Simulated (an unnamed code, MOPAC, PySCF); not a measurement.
gallium nitride flake of 10 rings (ovalene shape), neutral singlet in the gas phase. 

Cartesian coordinates (Å):
```xyz
46

N     -6.3882    -0.8634    -0.0025
Ga    -6.4826     0.9804     0.0100
N     -4.8534     1.8831    -0.0027
Ga    -4.8989     3.7452     0.0073
N     -3.2590     4.5918    -0.0119
Ga    -1.6222     3.7355    -0.0246
N     -0.0003     4.6140    -0.0253
Ga     1.6217     3.7357    -0.0137
N      3.2583     4.5922     0.0117
Ga     4.8983     3.7458     0.0285
N      4.8532     1.8838     0.0106
Ga     6.4826     0.9814     0.0166
N      6.3883    -0.8626     0.0184
Ga     4.8227    -1.8421     0.0108
N      4.7453    -3.6875     0.0185
Ga     3.1917    -4.6859     0.0084
N      1.6040    -3.7106    -0.0076
Ga     0.0003    -4.6580    -0.0064
N     -1.6035    -3.7107    -0.0166
Ga    -3.1912    -4.6862    -0.0060
N     -4.7449    -3.6881    -0.0107
Ga    -4.8224    -1.8427    -0.0138
N     -3.2183    -0.9066    -0.0252
Ga    -3.2305     0.9544    -0.0213
N     -1.6144     1.8769    -0.0314
Ga     0.0000     0.9486    -0.0309
N      1.6143     1.8772    -0.0227
Ga     3.2304     0.9548    -0.0072
N      3.2184    -0.9062    -0.0066
Ga     1.6116    -1.8428    -0.0160
N      0.0001    -0.9135    -0.0306
Ga    -1.6113    -1.8429    -0.0261
H     -7.2750    -1.3766     0.0045
H     -7.8567     1.7391     0.0306
H     -6.2473     4.5482     0.0315
H     -3.2611     5.6164    -0.0056
H     -0.0004     5.6378    -0.0207
H      3.2602     5.6168     0.0227
H      6.2466     4.5489     0.0589
H      7.8568     1.7402     0.0193
H      7.2752    -1.3757     0.0232
H      5.6309    -4.2029     0.0282
H      3.2157    -6.2548     0.0132
H      0.0003    -6.2299     0.0074
H     -3.2148    -6.2551     0.0086
H     -5.6304    -4.2036    -0.0033
```
Charge 0, multiplicity 1.

All levels are single points at this geometry (PBE-D3(BJ)/def2-SVP); Pople sets use spherical d functions. Orbital energies aren't observables, and empty levels follow the basis.

| level | HOMO (eV) | LUMO (eV) | gap (eV) | dipole (D) | vertical IE, Delta-SCF (eV) |
|---|---|---|---|---|---|
| B3LYP-D3(BJ)/def2-SVP in the unnamed code | -6.21 | -1.35 | 4.87 | 1.06 | – |
| PBE-D3(BJ)/def2-SVP in the unnamed code | -5.29 | -1.99 | 3.30 | 1.09 | 6.65 |
| HF/STO-3G in PySCF | -5.03 | 5.88 | 10.90 | 0.84 | – |
| AM1 in MOPAC | -8.31 | -4.08 | 4.23 | 5.34 | – |
| PM3 in MOPAC | -8.94 | -3.13 | 5.81 | 0.90 | – |
| PM6 in MOPAC | -8.71 | -1.95 | 6.76 | 0.18 | – |

The unnamed code is an electronic-structure program.
